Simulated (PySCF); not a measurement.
C₆H₁₂, charge +1, doublet, at a GFN2-xTB geometry (a state made from the parent by changing its charge; the spin is typed, not shown lowest); CCSD/STO-3G (PySCF).

Starting point, a job that works:

PySCF was given this input:
```python
from pyscf import gto, scf, cc

mol = gto.M(
    atom='''
C    -0.67842356    1.14566580   -0.71500841
C     0.72752875    1.22303846   -0.09487871
C     1.41426761   -0.10742425   -0.14976745
C     0.67842356   -1.14566580    0.71500841
C    -0.72752875   -1.22303846    0.09487871
C    -1.41426761    0.10742425    0.14976745
H    -0.62464672    0.81515136   -1.75139328
H    -1.17730116    2.11212942   -0.67533345
H     1.26233163    1.96163156   -0.70888014
H     0.67697377    1.60144391    0.92725319
H     1.51121961   -0.46166252   -1.17719904
H     2.42054828   -0.04330111    0.28820410
H     1.17730116   -2.11212942    0.67533345
H     0.62464672   -0.81515136    1.75139328
H    -1.26233163   -1.96163156    0.70888014
H    -0.67697377   -1.60144391   -0.92725319
H    -1.51121961    0.46166252    1.17719904
H    -2.42054828    0.04330111   -0.28820410
''',
    basis='sto-3g',
    charge=1,
    spin=1,
    verbose=4,
)

mf = scf.UHF(mol)
mf.kernel()

mycc = cc.CCSD(mf)
mycc.kernel()
print('E(CCSD) = %.10f' % mycc.e_tot)
```

It converges to -231.55449 Eh.

Edit:
```diff
-H    -0.62464672    0.81515136   -1.75139328
+H    -0,62464672    0.81515136   -1.75139328
```

### Question
What does the program do after this edit?

### Answer
A coordinate of atom 7 has a decimal comma. The run ends without an error, but with the wrong result: -231.40901 Eh against -231.55449 Eh for the correct input (91.3 kcal/mol). Signs: nuclear repulsion 247.44 Eh in place of 258.53 Eh; <S^2> 0.75 in place of 0.76.

Edit:
```diff
-H    -0.62464672    0.81515136   -1.75139328
```

### Question
Predict the outcome of the edited job.

### Answer
The line of atom 7 (H) was lost. The program stops before any SCF cycle: `RuntimeError: Electron number 46 and spin 1 are not consistent`.

Edit:
```diff
     charge=1,
-    spin=1,
+    spin=2,
 )
```

### Question
Predict the outcome of the edited job.

### Answer
spin was given the multiplicity 2S+1, but PySCF reads 2S. The program stops before any SCF cycle: `RuntimeError: Electron number 47 and spin 2 are not consistent`.

Edit:
```diff
     basis='sto-3g',
-    charge=1,
+    charge=2,
     spin=1,
```

### Question
Predict the outcome of the edited job.

### Answer
The charge was typed as 2. The program stops before any SCF cycle: `RuntimeError: Electron number 46 and spin 1 are not consistent`.
